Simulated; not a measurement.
Geometry optimisation, DFT PBE, scalar-relativistic, plane waves, PAW.

input.yaml

```yaml
crystal:
  lattice:
    - [8.1, 0.0, 0.0]
    - [0.0, 5.727565, 0.0]
    - [0.0, 0.0, 16.727565]
  atoms:
    - { symbol: Al, position: [0.0, 0.0, 0.0597816] }
    - { symbol: Al, position: [0.5, 0.0, 0.0597816] }
    - { symbol: Al, position: [0.0, 0.5, 0.0597816] }
    - { symbol: Al, position: [0.5, 0.5, 0.0597816] }
    - { symbol: Al, position: [0.25, 0.25, 0.1453823] }
    - { symbol: Al, position: [0.75, 0.25, 0.1453823] }
    - { symbol: Al, position: [0.25, 0.75, 0.1453823] }
    - { symbol: Al, position: [0.75, 0.75, 0.1453823] }
    - { symbol: Al, position: [0.0, 0.0, 0.230983] }
    - { symbol: Al, position: [0.5, 0.0, 0.230983] }
    - { symbol: Al, position: [0.0, 0.5, 0.230983] }
    - { symbol: Al, position: [0.5, 0.5, 0.230983] }
    - { symbol: Al, position: [0.25, 0.25, 0.3165837] }
    - { symbol: Al, position: [0.75, 0.25, 0.3165837] }
    - { symbol: Al, position: [0.25, 0.75, 0.3165837] }
    - { symbol: Al, position: [0.75, 0.75, 0.3165837] }
    - { symbol: Al, position: [0.0, 0.0, 0.4021844] }
    - { symbol: Al, position: [0.5, 0.0, 0.4021844] }
    - { symbol: Al, position: [0.0, 0.5, 0.4021844] }
    - { symbol: Al, position: [0.5, 0.5, 0.4021844] }
    - { symbol: Cl, position: [-0.0059769, -0.0150503, 0.5952788] }
    - { symbol: Cl, position: [0.1767143, 0.2198548, 0.5982679] }
basis:
  ecutwfc: 420.0
kpoints:
  mp_grid: { grid: [2, 2, 1] }
hamiltonian:
  xc: pbe
  pseudopotentials: { kind: paw, paw: { folder: soft_1 } }
scf:
  occupations: { method: fermi_dirac, width: 0.05 }
  lower_state_search: "off"
relax:
  f_tol: 0.08
  max_steps: 25
  adjacent_minimum: "off"
  constraints: [{ sites: [0, 1, 2, 3, 4, 5, 6, 7] }]
output:
  write_density: true
  write_potential: true
  elf: true
  volumetric_format: npy
```

Run as:

```bash
$ dft run input.yaml --threads 1 --pin off --max-ram 3072MiB --backend cpu --events-out ev --progress --plain --runs-dir out
```

Task: Where does it end, and by what steps?

Result: It converged. Limits of this set-up: coarse k mesh, thin slab, slab without dipole correction, no dispersion correction for a molecule that may bind weakly. After 15 steps the energy has fallen by 4.390 eV; Cl22 moved furthest, 2.20 Å. Parted: Cl21–Cl22 (2.00 → 3.99 Å). Joined: Al17–Cl21 (3.23 → 2.18 Å), Al19–Cl22 (3.92 → 2.47 Å), Al20–Cl22 (4.49 → 2.39 Å).

```csv
step,energy less start (eV),largest force component (eV/Å),accepted
0,0.0000,1.366,yes
1,-0.2851,0.850,yes
2,-0.4959,0.753,yes
3,-0.8874,1.181,yes
4,-1.5930,1.614,yes
5,-2.3121,0.897,yes
6,-2.7865,1.210,yes
7,-3.2020,1.280,yes
8,-3.5502,1.143,yes
9,-3.8668,0.842,yes
10,-4.1174,0.600,yes
11,-4.2751,0.361,yes
12,-4.3500,0.215,yes
13,-4.3841,0.083,yes
14,-4.3875,0.089,yes
15,-4.3903,0.012,yes
```

```xyz
22
Lattice="8.1000 0.0000 0.0000 0.0000 5.7276 0.0000 0.0000 0.0000 16.7276" Properties=species:S:1:pos:R:3
Al 0.000 0.000 1.000
Al 4.050 0.000 1.000
Al 0.000 2.864 1.000
Al 4.050 2.864 1.000
Al 2.025 1.432 2.432
Al 6.075 1.432 2.432
Al 2.025 4.296 2.432
Al 6.075 4.296 2.432
Al -0.051 0.000 3.805
Al 4.087 -0.001 3.817
Al 0.008 2.861 3.796
Al 4.015 2.863 3.853
Al 1.960 1.376 5.148
Al 6.107 1.491 5.256
Al 1.956 4.347 5.149
Al 6.109 4.235 5.251
Al -0.142 -0.003 6.881
Al 4.050 -0.005 6.639
Al 0.293 2.860 6.821
Al 3.680 2.859 6.904
Cl -0.758 -0.010 8.972
Cl 2.003 2.861 8.610
```

Whether the end is a true minimum wasn't checked by a vibrational analysis.

Run time: 2.6 min on 1 thread of Arm Neoverse V2, with other jobs on the host, peak memory 0.81 GiB.
